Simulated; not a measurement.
Results of a calculation; reference values are marked as such.
All-electron atom: the selenium ion Se3+ in [Ar] 3d10 4s1 4p2 (not the ground configuration). Level of theory: scalar-relativistic Kohn-Sham, r2SCAN, spin-polarised, spherical densities, finite nucleus; open shells are filled with parallel spins first; meta-GGA in the generalised Kohn-Sham scheme; Fermi nuclear charge, rms radius 4.14 fm (a radial shooting solver on a logarithmic mesh with Libxc functionals).

X-ray form factor f0, the Fourier transform of the density (f0(0) = 31):

| sin(theta)/lambda (1/angstrom) | f0 (electrons) |
|---|---|
| 0.05 | 30.655 |
| 0.1 | 29.695 |
| 0.15 | 28.302 |
| 0.2 | 26.690 |
| 0.25 | 25.025 |
| 0.3 | 23.405 |
| 0.4 | 20.404 |
| 0.5 | 17.695 |
| 0.6 | 15.257 |
| 0.8 | 11.353 |
| 1 | 8.810 |
| 1.25 | 7.035 |
| 1.5 | 6.062 |
| 2 | 4.771 |

Time and hardware: the calculation behind this took 0.17 s of wall time on one thread (processor not recorded).
